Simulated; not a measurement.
V+, 22 electrons, occupied as [Ne] 3s2 3p5 3d4 4d1 (not the ground configuration). Method: scalar-relativistic Kohn-Sham, LDA (Slater exchange, Perdew-Zunger correlation), spin-unpolarised, spherical densities, finite nucleus; Fermi nuclear charge, rms radius 3.6002 fm; computed with a radial shooting solver on a logarithmic mesh with Libxc functionals.

Unscreened Slater integrals over Kohn-Sham orbitals (eV). Empty in this configuration: 4s.

integral     value
F0(4d,4d)   4.2301
F2(4d,4d)   2.2304
F4(4d,4d)   1.4848
F0(4d,3d)   5.6632
F2(4d,3d)  0.83899
F4(4d,3d)  0.35490
G0(4d,3d)  0.37119
G2(4d,3d)  0.35035
G4(4d,3d)  0.24815
F0(4d,3p)   5.7641
F2(4d,3p)  0.69149
G1(4d,3p)  0.43122
G3(4d,3p)  0.29266
F0(4d,3s)   5.7925
G2(4d,3s)  0.37337
F0(4d,4s)   5.2044
G2(4d,4s)   1.0878
F0(3d,3d)   19.370
F2(3d,3d)   8.8649
F4(3d,3d)   5.4961
F0(3d,3p)   21.500
F2(3d,3p)   10.052
G1(3d,3p)   12.525
G3(3d,3p)   7.5267
F0(3d,3s)   22.073
G2(3d,3s)   9.4503
F0(3d,4s)   10.584
G2(3d,4s)   1.5771
F0(3p,3p)   24.330
F2(3p,3p)   12.164
F0(3p,3s)   25.064
G1(3p,3s)   16.613
F0(3p,4s)   10.921
G1(3p,4s)  0.76863
F0(3s,3s)   25.875
F0(3s,4s)   10.989
G0(3s,4s)  0.54407
F0(4s,4s)   8.5252

Derived for the open shells (J is the average intra-shell exchange parameter used in DFT+U). 3p: J = F2/5 = 2.433 eV. 3d: Racah B = F2/49 - 5 F4/441 = 0.1186 eV, C = 35 F4/441 = 0.4362 eV, C/B = 3.68, F4/F2 = 0.620, J = (F2 + F4)/14 = 1.026 eV. 4d: Racah B = F2/49 - 5 F4/441 = 0.02869 eV, C = 35 F4/441 = 0.1178 eV, C/B = 4.11, F4/F2 = 0.666, J = (F2 + F4)/14 = 0.2654 eV.

Cost: the run behind this needed 0.08 s (wall time) on one thread (processor not recorded).
